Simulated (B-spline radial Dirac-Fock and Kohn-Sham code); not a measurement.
**Form factor and incoherent scattering function of Es⁶²⁺**

System: Es⁶²⁺, configuration [Kr] 4d1.

The computed values come from a radial B-spline solver: relativistic Hartree-Fock (Dirac-Fock) wave functions, averaged over the configuration. f₀ is the Fourier transform of the spherical electron density, S the Waller-Hartree incoherent function, and s = sin θ/λ.

```
s (Å⁻¹)      f₀       S
      0  37.000   0.000
   0.05  36.979   0.020
    0.1  36.918   0.080
   0.15  36.816   0.178
    0.2  36.674   0.315
   0.25  36.492   0.489
    0.3  36.273   0.697
   0.35  36.017   0.938
    0.4  35.725   1.209
   0.45  35.400   1.508
    0.5  35.042   1.832
    0.6  34.240   2.543
    0.7  33.335   3.322
    0.8  32.345   4.147
    0.9  31.290   4.999
      1  30.188   5.862
    1.1  29.058   6.725
    1.2  27.917   7.578
    1.4  25.663   9.235
    1.6  23.523  10.807
    1.8  21.562  12.284
      2  19.808  13.658
    2.5  16.297  16.616
      3  13.704  18.964
    3.5  11.621  20.918
      4   9.857  22.644
      5   7.225  25.585
      6   5.738  27.899
```

f₀ starts at the number of electrons, 37, and has fallen to half at s ≈ 2.19 Å⁻¹. The sum of ⟨r²⟩ over the electrons is 1.116 bohr².
